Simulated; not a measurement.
`O[Si@H](F)C[Si@H](O)F` + `BO` → `BO[SiH](O)F` + `C[SiH](O)F`  (ligand exchange at the Si–C bond)

Computed with an electronic-structure code on PBE0-D4/def2-TZVP structures; ΔE is electronic, products minus reactants. CCSD(T)/CBS adds triple-zeta CCSD(T) − MP2 to the extrapolated MP2 energy (def2 sets, frozen cores). This one scheme is used for every species. DFT in def2-TZVPP. B3LYP here is the variant with VWN-RPA as its local correlation; programs differ in this. One conformer a species, not always the lowest.

`O[Si@H](F)C[Si@H](O)F`:

Z-matrix (Å, degrees):
```
Si
F 1 1.598
C 1 1.843 2 110.9
O 1 1.648 2 108.7 3 -116.2
H 1 1.479 2 105.8 3 124.9
Si 3 1.862 1 114.6 2 -159.4
H 3 1.097 1 108.0 2 -39.2
H 3 1.095 1 109.0 2 77.2
H 4 0.959 1 118.7 2 -63.1
O 6 1.626 3 110.9 1 55.9
F 6 1.601 3 106.3 1 -65.0
H 6 1.476 3 114.0 1 177.4
H 10 0.965 6 114.4 3 -36.7
```

`BO`:

```xyz
5

B    -0.405   -0.037   -0.108
O     0.673   -0.146    0.693
H    -1.447   -0.424    0.334
H    -0.304    0.429   -1.211
H     1.483    0.178    0.292
```

`BO[SiH](O)F`:

```xyz
9

B     1.470   -0.221   -1.165
O     0.207   -0.442   -0.740
Si   -0.733    0.277    0.383
O    -1.055   -0.859    1.492
F    -2.071    0.744   -0.330
H     1.903   -0.931   -2.026
H     2.121    0.666   -0.681
H    -0.088    1.478    0.939
H    -1.755   -0.712    2.129
```

`C[SiH](O)F`:

Cartesian coordinates in Å:
```
C -0.771 -0.843 -0.174
Si 0.683 0.207 0.283
O 0.779 1.586 -0.589
F 0.541 0.560 1.838
H -0.791 -1.754 0.430
H -0.722 -1.132 -1.226
H -1.713 -0.313 -0.008
H 1.984 -0.465 0.095
H 0.009 2.153 -0.648
```

Problem. Is it downhill or uphill in electronic energy at CCSD(T)/CBS, and by how much? (An estimate is asked.)

Solution. Computed: Downhill: ΔE = -79.7 kJ/mol.

Problem. What do these levels give: PBE0-D4, B3LYP-D4, ωB97X-V, PBE, r2SCAN, B3LYP, MP2/def2-TZVPP, SCS-MP2/def2-TZVPP, SCS-MP2/def2-QZVPP, HF/CBS(def2), MP2/CBS(def2), CCSD/CBS(def2)? (Estimate.)

Solution. The calculation gave: PBE0-D4 -69.1, B3LYP-D4 -78.9, ωB97X-V -76.4, PBE -68.5, r2SCAN -78.7, B3LYP -87.5, MP2/def2-TZVPP -78.8, SCS-MP2/def2-TZVPP -84.6, SCS-MP2/def2-QZVPP -86.2, HF/CBS(def2) -112.6, MP2/CBS(def2) -79.9, CCSD/CBS(def2) -84.4 kJ/mol.

Largest T1 diagnostic among the species: 0.014.

In def2-TZVPP, CCSD(T) changes the Hartree–Fock value by +30.8 kJ/mol (the triples alone add +4.7 kJ/mol) and MP2 changes it by +30.6 kJ/mol. The D4 term adds +8.6 kJ/mol with B3LYP and +4.9 kJ/mol with PBE0; it sums over pairs of atoms, weighted by their polarisabilities, and B3LYP, whose exchange is more repulsive, gets the larger term.

Wall-clock times of runs on species here (5 to 13 atoms): PBE0-D4/def2-TZVPP single point (4 runs), 0.65 to 3 s each on 2 threads, plus one NVIDIA H100 GPU for one of the runs; B3LYP-D4/def2-TZVPP single point (4 runs), 0.85 to 4.9 s each on 2 threads, plus one NVIDIA H100 GPU for one of the runs; MP2/def2-QZVPP single point (3 runs), 4.8 to 20 s each on 2 threads, plus one NVIDIA H100 GPU for one of the runs; PBE0-D4/def2-TZVP relaxation (4 runs), 3.9 to 66 s each on 2 threads, plus one NVIDIA H100 GPU for one of the runs; CCSD(T)/def2-QZVPP single point, 37 s on 2 threads; PBE0-D4/def2-TZVP vibrational analysis (3 runs), 13 s to 2.1 min each on 2 threads. They ran on AMD EPYC 7R13 or Arm Neoverse V2 (where recorded). Some hosts and some GPUs were shared with other jobs. The program was a development build.
